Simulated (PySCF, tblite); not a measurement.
Isomers of C5H6F3PSi, one GFN2-xTB conformer each. Single-point energies are computed at PBE0/pcSseg-1 (PySCF, gas phase, no added dispersion term), electronic only.

Task: Rank them by PBE0/pcSseg-1 energy, lowest first (kJ/mol).
A. `[CH2:1]=[CH:2]/[C:3]([SiH3:4])=[P:5]\[C:6]([F:7])=[C:8]([F:9])[F:10]` with C1–C2–C3–Si4 -10°, C3–P5–C6–F7 -62°
B. `[CH3:1][Si@@H:2]([PH2:3])[C:4]#[C:5][C:6]([F:7])=[C:8]([F:9])[F:10]` with C1–Si2–P3–H -176° and -83°

Result: B (0.0), A (53.2).

As drawn, the lower has a C≡C bond, which the higher lacks. GFN2-xTB itself gives, in the same order: 14.1, 0.0. GFN2-xTB puts C=C/C([SiH3])=P\C(F)=C(F)F lowest instead.

Task: Which frontier levels, dipoles and rotational constants go with these structures?

Result: 
```tsv
SMILES	HOMO (eV, PBE0/pcSseg-1)	LUMO (eV)	dipole (D)	A, B, C (MHz)
C[Si@@H](P)C#CC(F)=C(F)F	-7.19	-1.27	2.17	1690, 361.1, 310.9
C=C/C([SiH3])=P\C(F)=C(F)F	-7.05	-2.75	1.96	1747, 512.8, 448.7
```

Task: What happens when harmonic zero-point energies from GFN2-xTB frequencies are added?

Result: 
| SMILES | ZPE (kJ/mol) | electronic (kJ/mol) | with ZPE (kJ/mol) |
| --- | --- | --- | --- |
| C[Si@@H](P)C#CC(F)=C(F)F | 236.7 | 0.0 | 0.0 |
| C=C/C([SiH3])=P\C(F)=C(F)F | 237.1 | 53.2 | 53.6 |

The zero-point energies span 0.4 kJ/mol. The order is unchanged.

Wall time of the runs with 16 atoms in the input, where recorded: PBE0/pcSseg-1 NMR shielding in PySCF (2 runs), 64 s to 2 min each. They ran on one thread of Intel Xeon at 2.5 GHz (where recorded). The times give a sense of scale. Some hosts were shared with other jobs.
